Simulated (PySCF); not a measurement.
Zero-point energy (kcal/mol) of eight silicon and germanium compounds: PBE-D3(BJ) beside PBE0-D3(BJ), computed with PySCF for isolated molecules in the bases named; differences from unrounded values. The eight are the first of their class met in an unordered collection, after screening for sound electronic states; none was chosen by its value. Each level has its own optimised geometry.

| molecule | basis | PBE0-D3(BJ) | PBE-D3(BJ) | difference |
|---|---|---|---|---|
| ClH5O2Si2, SMILES O[SiH](O)[SiH2]Cl | def2-SVP | 35.84 | 34.54 | -1.30 |
| Ge(H)2(Cl)(Et) (C2H7ClGe), SMILES [GeH2]([CH2]C)[Cl] | def2-SVP | 51.97 | 50.24 | -1.72 |
| CH6ClNSi3, SMILES [Si@H]1([SiH2][SiH2]N=C1)Cl | def2-SVP | 41.59 | 40.00 | -1.59 |
| CH9NOSi3, SMILES [SiH3][C@H]1N[SiH2]O[SiH2]1 | def2-SVP | 61.96 | 59.72 | -2.25 |
| C2H6N2Si, SMILES [SiH](N)(N)C#C | def2-SVP | 50.70 | 49.03 | -1.67 |
| Ge(H)2(Cl)(OMe) (CH5ClGeO), SMILES C[O][GeH2][Cl] | def2-SVP | 37.42 | 35.99 | -1.42 |
| C₃H₄O₂Si, SMILES C1(=C)OC(=O)[SiH2]1 | def2-SVP | 39.09 | 37.43 | -1.66 |
| SiF₂ClBr, SMILES F[Si](F)(Cl)Br | def2-SVP | 5.91 | 5.68 | -0.24 |

PBE-D3(BJ) lies below PBE0-D3(BJ) in 8 and above it in 0 of the eight; the mean signed difference is -1.48 and the largest -2.25 kcal/mol.
